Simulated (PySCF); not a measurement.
# Checking a proposed structure

A compound C₇H₁₁NOSi gives the data below (simulated from a calculation) and was assigned the structure `C=Cc1cnc(CC[SiH3])o1`.

$^{13}$C{$^{1}$H} NMR (computed): δ 169.6 (C), 129.3 (C), 116.5 (CH2), 112.4 (C), 93.7 (C), 26.6 (CH3), -5.1 (CH3).

$^{1}$H NMR (300 MHz, computed): δ 7.15 (br s, 1H), 6.02 (br, 1H), 5.50 (br s, 1H), 4.52 (q, 2H), 2.00 (s, 3H), 0.36 (t, 3H).

[PySCF 2.14: PBE0/pcSseg-1 with gauge-including orbitals; coordinates at the GFN2-xTB level; fast rotation and ring inversion assumed for equivalent nuclei; no solvent; no relativistic terms; one computed conformer]

Referencing at the same level of theory: $^{1}$H (σref 31.72) and $^{13}$C (σref 186.93) against TMS.

Task: Compare with the shifts computed for the proposed structure, pairing carbons in order of shift.

Result: Atoms are numbered as in `[CH2:1]=[CH:2][c:3]1[cH:4][n:5][c:6]([CH2:7][CH2:8][SiH3:9])[o:10]1`. Each H is labelled by its parent atom.

```csv
atom,computed for proposal,given list,difference
C6,169.4,169.6,-0.2
C3,157.7,129.3,+28.4
C4,134.6,116.5,+18.1
C2,129.9,112.4,+17.5
C1,120.4,93.7,+26.7
C7,30.2,26.6,+3.6
C8,8.4,-5.1,+13.5
```

The rms difference is 18.3 ppm and the largest +28.4 ppm at C3 (substituted aromatic carbon next to the ring oxygen). The carbon types in order of shift don't match either: C, C, CH, CH, CH2, CH2, CH2 for the proposal against C, C, CH2, C, C, CH3, CH3 in the data. The proposal doesn't fit.

Task: Which isomer fits?

Result: `C=C(C#C[SiH2]C)NC(C)=O`.

1. Carbon types of the structure: 4 × C, 1 × CH2, 2 × CH3, leaving 3 H on heteroatoms.
2. δC 169.6: amide carbonyl carbon; lone-pair donation from the attached heteroatom keeps it upfield of a ketone carbonyl.
3. δC 129.3: alkene carbon bearing nitrogen; the olefinic region.
4. δC 116.5: β carbon of an enol-ether or enamine type C=C.
5. δC 112.4, 93.7: alkyne carbon.

Other isomers checked: C/N=C/c1ccc([SiH2]C)o1 (rms 24.0 ppm).

This is the structure that produced the data.

Exchangeable OH/NH protons stand at their gas-phase positions; hydrogen bonding in a real sample shifts them, mostly to higher δ. Shifts are as computed. Against solution values, carbons near 30 ppm lie about +3 ppm off and those near 130 ppm about +5 ppm. Of 1211 compounds with measured shifts, 218 miss one by over three times the rms of a fit or turn the order of signals round; such compounds aren't used in these exercises. The C=O carbon of an acid or of an amide with N–H lies up to 10 ppm further downfield in solution, through hydrogen bonding that the calculation lacks. No couplings were computed; multiplicities are counted from neighbouring protons, with m where these are inequivalent, close in shift, in a saturated or five-membered ring or joined by F or P, and br s for small geminal =CH2 splittings.

Run times: 3 timed runs behind this (PBE0/pcSseg-1 NMR shielding; inputs of 21 atoms) needed 40 s to 1.7 min of wall time each, on one thread of Arm Neoverse N1 or Arm Neoverse V2. The hosts were shared with other jobs.
